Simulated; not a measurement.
## Nudged elastic band run: BC$_{18}$Cl$_{3}$

Input:

```yaml
crystal:
  lattice:
    - [7.398, 0.0, 0.0]
    - [-3.699, 6.406856, 0.0]
    - [0.0, 0.0, 12.0]
  atoms:
    - { symbol: C, position: [0.00084645, -0.00236744, 0.06900267] }
    - { symbol: C, position: [0.22263518, 0.10846585, 0.06889675] }
    - { symbol: C, position: [-0.000619, 0.33172405, 0.06894668] }
    - { symbol: C, position: [0.22410281, 0.44408119, 0.06873178] }
    - { symbol: C, position: [0.00169239, 0.66662248, 0.06873247] }
    - { symbol: C, position: [0.22185161, 0.77668286, 0.06878883] }
    - { symbol: C, position: [0.33273076, -0.00159965, 0.06874583] }
    - { symbol: C, position: [0.55745274, 0.11075933, 0.06870627] }
    - { symbol: C, position: [0.33494448, 0.33322912, 0.06887018] }
    - { symbol: C, position: [0.5552006, 0.44333888, 0.06901095] }
    - { symbol: C, position: [0.33419293, 0.66427084, 0.06873708] }
    - { symbol: C, position: [0.5559687, 0.77517381, 0.06884436] }
    - { symbol: C, position: [0.66835311, -5.443e-05, 0.06892668] }
    - { symbol: C, position: [0.8885011, 0.11001278, 0.06909943] }
    - { symbol: C, position: [0.66758321, 0.33094079, 0.06874929] }
    - { symbol: C, position: [0.88934363, 0.44185881, 0.06883795] }
    - { symbol: C, position: [0.6660953, 0.6651472, 0.0688266] }
    - { symbol: C, position: [0.89079872, 0.77744551, 0.06873719] }
    - { symbol: B, position: [0.55408775, 0.45519916, 0.35586704] }
    - { symbol: Cl, position: [0.47290865, 0.18907188, 0.35643845] }
    - { symbol: Cl, position: [0.82028561, 0.63999015, 0.35721277] }
    - { symbol: Cl, position: [0.36931566, 0.53652323, 0.35654014] }
basis:
  ecutwfc: 420.0
kpoints:
  mp_grid: { grid: [2, 2, 1] }
hamiltonian:
  xc: pbe
  dispersion: d3bj
  pseudopotentials: { kind: paw, paw: { folder: soft_1 } }
scf:
  occupations: { method: gaussian, width: 0.02 }
  lower_state_search: "off"
  max_iter: 94
neb:
  images: 5
  f_tol: 0.03
  initial_path: idpp
  max_iterations: 26
  optimiser: fire
  final_atoms:
    - { symbol: C, position: [0.02888219, 0.04572855, 0.05994265] }
    - { symbol: C, position: [0.2496341, 0.15604375, 0.05986083] }
    - { symbol: C, position: [0.02682547, 0.37890454, 0.05976179] }
    - { symbol: C, position: [0.251708, 0.49129494, 0.05949481] }
    - { symbol: C, position: [0.02872159, 0.71431334, 0.05958603] }
    - { symbol: C, position: [0.24978913, 0.82481501, 0.05973294] }
    - { symbol: C, position: [0.36010165, 0.04556329, 0.05981999] }
    - { symbol: C, position: [0.58503229, 0.15802877, 0.05985808] }
    - { symbol: C, position: [0.36196889, 0.38092266, 0.05974091] }
    - { symbol: C, position: [0.58317941, 0.49150862, 0.05981691] }
    - { symbol: C, position: [0.36226022, 0.71239397, 0.05954595] }
    - { symbol: C, position: [0.58296456, 0.82281562, 0.0597034] }
    - { symbol: C, position: [0.69539191, 0.0477102, 0.059952] }
    - { symbol: C, position: [0.91642759, 0.15816543, 0.05998835] }
    - { symbol: C, position: [0.69555177, 0.37905607, 0.0597536] }
    - { symbol: C, position: [0.91634781, 0.48946501, 0.05971349] }
    - { symbol: C, position: [0.69355178, 0.71238934, 0.05963511] }
    - { symbol: C, position: [0.91846047, 0.82471181, 0.05958457] }
    - { symbol: B, position: [0.60065459, 0.53215095, 0.34718778] }
    - { symbol: Cl, position: [-0.1346401, -0.27786832, 0.34859913] }
    - { symbol: Cl, position: [0.52636747, 0.26751942, 0.34953827] }
    - { symbol: Cl, position: [0.41069459, 0.60685053, 0.3460167] }
  order_check: true
```

Run as:

```bash
$ dft run input.yaml --threads 1 --pin off --max-ram 3072MiB --backend cpu --events-out ev --progress --plain --runs-dir out
```

Output, in part (warnings, iteration lines):

```
NEB end point (image 0): max|allowed force component| = 1.306e-2 eV/Å (the criterion of neb.relax_end_points is 1.000e-2)
WARN: NEB end point (image 6): max|allowed force component| = 4.663e-2 eV/Å (the criterion of neb.relax_end_points is 1.000e-2). That is over neb.f_tol: it is no minimum, so the barrier can be far off. Relax it first
NEB iter   1: max|band force component| = 2.285e0 eV/Å  barrier→ = 3.6195 eV  barrier← = 3.6188 eV  Δτ_max = 0.0364 Å  (82 SCF iters)
NEB iter   2: max|band force component| = 2.292e0 eV/Å  barrier→ = 3.5565 eV  barrier← = 3.5558 eV  Δτ_max = 0.0723 Å  (38 SCF iters)
NEB iter   3: max|band force component| = 2.143e0 eV/Å  barrier→ = 3.5098 eV  barrier← = 3.5091 eV  Δτ_max = 0.1051 Å  (40 SCF iters)
NEB iter   4: max|band force component| = 1.480e0 eV/Å  barrier→ = 3.5072 eV  barrier← = 3.5065 eV  Δτ_max = 0.0248 Å  (40 SCF iters)
NEB iter   5: max|band force component| = 1.348e0 eV/Å  barrier→ = 3.4686 eV  barrier← = 3.4679 eV  Δτ_max = 0.0475 Å  (36 SCF iters)
NEB iter   6: max|band force component| = 1.209e0 eV/Å  barrier→ = 3.4452 eV  barrier← = 3.4444 eV  Δτ_max = 0.0666 Å  (39 SCF iters)
NEB iter   7: max|band force component| = 1.261e0 eV/Å  barrier→ = 3.4351 eV  barrier← = 3.4343 eV  Δτ_max = 0.0187 Å  (40 SCF iters)
NEB iter   8: max|band force component| = 1.209e0 eV/Å  barrier→ = 3.4113 eV  barrier← = 3.4106 eV  Δτ_max = 0.0368 Å  (34 SCF iters)
NEB iter   9: max|band force component| = 1.113e0 eV/Å  barrier→ = 3.3880 eV  barrier← = 3.3873 eV  Δτ_max = 0.0171 Å  (36 SCF iters)
NEB iter  10: max|band force component| = 1.085e0 eV/Å  barrier→ = 3.3797 eV  barrier← = 3.3790 eV  Δτ_max = 0.0339 Å  (32 SCF iters)
NEB iter  11: max|band force component| = 1.030e0 eV/Å  barrier→ = 3.3645 eV  barrier← = 3.3637 eV  Δτ_max = 0.0500 Å  (34 SCF iters)
NEB iter  12: max|band force component| = 9.204e-1 eV/Å  barrier→ = 3.3423 eV  barrier← = 3.3416 eV  Δτ_max = 0.0646 Å  (35 SCF iters)
NEB iter  13: max|band force component| = 7.795e-1 eV/Å  barrier→ = 3.3128 eV  barrier← = 3.3121 eV  Δτ_max = 0.0760 Å  (36 SCF iters)
NEB iter  14: max|band force component| = 8.634e-1 eV/Å  barrier→ = 3.2756 eV  barrier← = 3.2748 eV  Δτ_max = 0.0818 Å  (38 SCF iters)
NEB iter  15: max|band force component| = 1.544e0 eV/Å  barrier→ = 3.2309 eV  barrier← = 3.2301 eV  Δτ_max = 0.0959 Å  (37 SCF iters)
NEB iter  16: max|band force component| = 2.519e0 eV/Å  barrier→ = 3.1726 eV  barrier← = 3.1719 eV  Δτ_max = 0.1212 Å  (38 SCF iters)
NEB iter  17: max|band force component| = 2.176e0 eV/Å  barrier→ = 3.0966 eV  barrier← = 3.0959 eV  Δτ_max = 0.1715 Å  (39 SCF iters)
NEB iter  18: max|band force component| = 2.676e0 eV/Å  barrier→ = 2.9957 eV  barrier← = 2.9950 eV  Δτ_max = 0.0798 Å  (39 SCF iters)
NEB iter  19: max|band force component| = 2.560e0 eV/Å  barrier→ = 2.9846 eV  barrier← = 2.9839 eV  Δτ_max = 0.1507 Å  (36 SCF iters)
NEB iter  20: max|band force component| = 3.826e0 eV/Å  barrier→ = 2.9634 eV  barrier← = 2.9627 eV  Δτ_max = 0.1998 Å  (35 SCF iters)
NEB iter  21: max|band force component| = 2.215e0 eV/Å  barrier→ = 2.9304 eV  barrier← = 2.9296 eV  Δτ_max = 0.2000 Å  (37 SCF iters)
NEB iter  22: max|band force component| = 2.220e0 eV/Å  barrier→ = 2.8783 eV  barrier← = 2.8775 eV  Δτ_max = 0.0682 Å  (37 SCF iters)
NEB iter  23: max|band force component| = 2.304e0 eV/Å  barrier→ = 2.8235 eV  barrier← = 2.8228 eV  Δτ_max = 0.1295 Å  (36 SCF iters)
NEB iter  24: max|band force component| = 2.070e0 eV/Å  barrier→ = 2.7001 eV  barrier← = 2.6994 eV  Δτ_max = 0.1807 Å  (39 SCF iters)
NEB iter  25: max|band force component| = 1.510e0 eV/Å  barrier→ = 2.7578 eV  barrier← = 2.7571 eV  Δτ_max = 0.2000 Å  (39 SCF iters)
NEB iter  26: max|band force component| = 1.973e0 eV/Å  barrier→ = 2.9802 eV  barrier← = 2.9795 eV  Δτ_max = 0.0522 Å  (40 SCF iters)
Error: NEB band did not converge after 26 iterations: max|band force component| = 1.97e0 eV/Å (threshold 3.0e-2); raise `neb.max_iterations` in a new run, which can start from the last band evaluated (`neb.initial_path`, with `crystal.atoms` and `neb.final_atoms` set to its first and last images), …
```

The run ended unconverged. The band didn't meet its force threshold, so its energies are provisional: the largest band force was still 1.97 eV/Å, and over the last iterations the top moved between 2.70 and 2.98 eV. Neighbouring images lie up to 2.0 Å apart, so the band is torn or far too coarse. The end points aren't both relaxed to the band's threshold either. Limits of this set-up: coarse k mesh, slab without dipole correction.

Final band:

| image | path coordinate (Å) | energy (eV) |
| --- | --- | --- |
| 0 | 0.00 | 0.00 |
| 1 | 1.79 | 0.04 |
| 2 | 3.80 | 0.16 |
| 3 | 5.60 | 2.02 |
| 4 | 6.93 | 2.98 |
| 5 | 8.02 | 0.05 |
| 6 | 9.14 | 0.00 |

Time of the run: 17 min on 1 thread of Arm Neoverse V2, on a shared host, peak memory 1.1 GiB.
